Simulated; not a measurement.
Results of a calculation; reference values are marked as such.
All-electron atom: Np+ in [Rn] 5f4 6d1 7s1. Code: a radial shooting solver on a logarithmic mesh with Libxc functionals. Model: scalar-relativistic Kohn-Sham, PBE, spin-polarised, spherical densities, point nucleus; open shells are filled with parallel spins first (spin-orbit coupling, left out, can overturn this in heavy ions).

Radial electron density D(r) = 4 pi r^2 rho(r):

```
   r/bohr * D(r) (the largest magnitude, 182, reaches the edge; | marks zero)
 0.000631 |   *
0.0007404 |    *
 0.000862 |     *
 0.001012 |      *
 0.001187 |        *
 0.001393 |          *
 0.001635 |            *
 0.001903 |              *
 0.002233 |                 *
 0.002621 |                     *
 0.003076 |                        *
 0.003609 |                            *
 0.004235 |                               *
 0.004931 |                                  *
 0.005786 |                                     *
  0.00679 |                                       *
 0.007968 |                                        *
 0.009351 |                                       *
  0.01089 |                                      *
  0.01277 |                                     *
  0.01499 |                                   *
  0.01759 |                                   *
  0.02065 |                                    *
  0.02403 |                                        *
   0.0282 |                                             *
   0.0331 |                                                   *
  0.03884 |                                                      *
  0.04558 |                                                      *
  0.05306 |                                                  *
  0.06227 |                                             *
  0.07307 |                                           *
  0.08575 |                                             *
   0.1006 |                                                  *
   0.1181 |                                                    *
   0.1375 |                                                 *
   0.1613 |                                        *
   0.1893 |                                 *
   0.2222 |                                 *
   0.2607 |                                    *
   0.3035 |                                     *
   0.3562 |                               *
    0.418 |                     *
   0.4905 |              *
   0.5756 |            *
   0.6701 |           *
   0.7864 |         *
   0.9229 |       *
    1.083 |     *
    1.271 |   *
     1.48 |  *
    1.736 | *
    2.038 | *
    2.391 |*
    2.806 |*
    3.293 *
    3.833 *
    4.498 *
    5.279 *
    6.195 *
     7.27 *
    8.463 *
    9.932 *
```

D(r) has 4 maxima, at r = 0.00836, 0.0417, 0.116, 0.287 bohr, and minima at 0.0170, 0.0737, 0.205 bohr, inside which lie 1.84, 10.84, 30.09 electrons.

The run behind this took 0.53 s on one thread (processor not recorded).
